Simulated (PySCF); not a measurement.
Several molecules and their computed UV-vis stick spectra, shuffled. The calculation used PySCF 2.14.0, density-fitted response routines, TDDFT PBE0/def2-SVPD, vertical, gas phase, core orbitals frozen in the response. Geometries: GFN2-xTB; one conformer of each isolated species. Triplets are in the Tamm–Dancoff approximation. Ions are computed without counter-ions or solvent.

A. `O=C=CCl`
B. `Cc1cpcnc1Cl`
C. `N[Si@@H]1N[SiH2]N1C=O`
D. `n1n(C)ncc1CC`
E. `N#CC#CC(C([O-])=O)(C)C`

Lowest singlet levels (six at most, fewer where fewer were computed) with oscillator strengths:

1. 3.66 eV (f 0.000); 4.18 eV (f 0.173); 4.44 eV (f 0.001); 4.51 eV (f 0.001); 4.88 eV (f 0.001); 4.96 eV (f 0.023); T1 3.34 eV
2. 2.85 eV (f 0.000); 5.70 eV (f 0.003); 6.10 eV (f 0.002); 6.54 eV (f 0.001); 7.11 eV (f 0.000); 7.42 eV (f 0.093); T1 2.38 eV
3. 5.47 eV (f 0.001); 5.57 eV (f 0.011); 5.92 eV (f 0.002); 6.06 eV (f 0.003); 6.14 eV (f 0.014); 6.69 eV (f 0.049); T1 4.96 eV
4. 3.93 eV (f 0.005); 4.35 eV (f 0.000); 4.65 eV (f 0.111); 5.00 eV (f 0.143); 5.44 eV (f 0.008); 5.81 eV (f 0.003); T1 3.07 eV
5. 6.37 eV (f 0.006); 6.40 eV (f 0.202); 7.02 eV (f 0.037); 7.27 eV (f 0.017); 7.29 eV (f 0.009); 7.49 eV (f 0.019); T1 4.79 eV

**Question.** Match each spectrum to its molecule.

**Answer.** 1 = E, 2 = A, 3 = C, 4 = B, 5 = D.
- A: S1 at 2.85 eV, HOMO→LUMO (99%); Löwdin shares by element: HOMO carbon 52%, chlorine 27%, oxygen 18%; LUMO carbon 49%, oxygen 28%, chlorine 19%; HOMO -7.17 and LUMO -2.33 eV; point group Cs, 2 of its 6 listed states under f = 0.0005.
- B: S1 at 3.93 eV, HOMO-1→LUMO (99%); Löwdin shares by element: HOMO carbon 31% or more, phosphorus 25%, chlorine 17% (atoms not listed hold the other 26%); LUMO carbon 46% or more, phosphorus 33% (atoms not listed hold the other 22%); HOMO -7.32 and LUMO -2.03 eV; point group Cs, 1 of its 6 listed states under f = 0.0005.
- C: S1 at 5.47 eV, HOMO→LUMO+1 (57%), HOMO→LUMO+2 (16%), HOMO→LUMO (14%); Löwdin shares by element: HOMO oxygen 59%, carbon 12%, hydrogen 6% or more, nitrogen 6% or more (atoms not listed hold the other 16%); LUMO silicon 44%, hydrogen 10% or more, nitrogen 9% or more (atoms not listed hold the other 38%); HOMO -7.45 and LUMO -0.63 eV.
- D: S1 at 6.37 eV, HOMO-2→LUMO (94%); Löwdin shares by element: HOMO carbon 44% or more, nitrogen 29% or more (atoms not listed hold the other 27%); LUMO nitrogen 68%, carbon 10% or more (atoms not listed hold the other 22%); HOMO -7.25 and LUMO 0.02 eV.
- E: S1 at 3.66 eV, HOMO→LUMO (97%); Löwdin shares by element: HOMO oxygen 47%, carbon 28% or more (atoms not listed hold the other 24%); LUMO carbon 62% or more, nitrogen 25%; HOMO -2.45 and LUMO 2.46 eV; point group Cs, 1 of its 6 listed states under f = 0.0005.

Time and hardware: 5 timed runs behind this (TDDFT PBE0/def2-SVPD; inputs of 5 to 17 atoms) needed 4.2 to 47 s of wall time each (median 35 s), on one thread of Arm Neoverse V1 or Arm Neoverse V2 (where recorded). Some hosts were shared with other jobs, which can slow a run.
